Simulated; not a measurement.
Task: The mean radii <r> (bohr) of the occupied orbitals of an atom or ion are listed with their occupations. All-electron calculation, scalar-relativistic Kohn-Sham, PBEsol, spin-unpolarised, spherical densities, point nucleus. Program: a radial shooting solver on a logarithmic mesh with Libxc functionals.

| orbital | occ. | <r> |
|---|---|---|
| 1s | 2 | 0.01119 |
| 2s | 2 | 0.04697 |
| 2p | 6 | 0.04577 |
| 3s | 2 | 0.1219 |
| 3p | 6 | 0.1295 |
| 3d | 10 | 0.1187 |
| 4s | 2 | 0.2610 |
| 4p | 6 | 0.2877 |
| 4d | 10 | 0.2970 |
| 4f | 14 | 0.2851 |
| 5s | 2 | 0.5240 |
| 5p | 6 | 0.5998 |
| 5d | 10 | 0.6883 |
| 6s | 2 | 1.136 |
| 6p | 6 | 1.441 |
| 5f | 14 | 0.9364 |
| 7s | 2 | 2.813 |

Name the element and its charge.

Result: Z = 104, rutherfordium, charge +2: Rf2+ in [Rn] 5f14 7s2. The 1s radius gives Z: for a bare nucleus <r> = (2 gamma + 1)/(2Z) with gamma = sqrt(1 - (Z/c)^2), 0.01107 bohr for Z = 104, and screening makes it slightly larger (0.01119 here). The occupations add up to 102, and the charge is Z minus that.

The run behind this needed 0.23 s of wall time on one thread (processor not recorded).
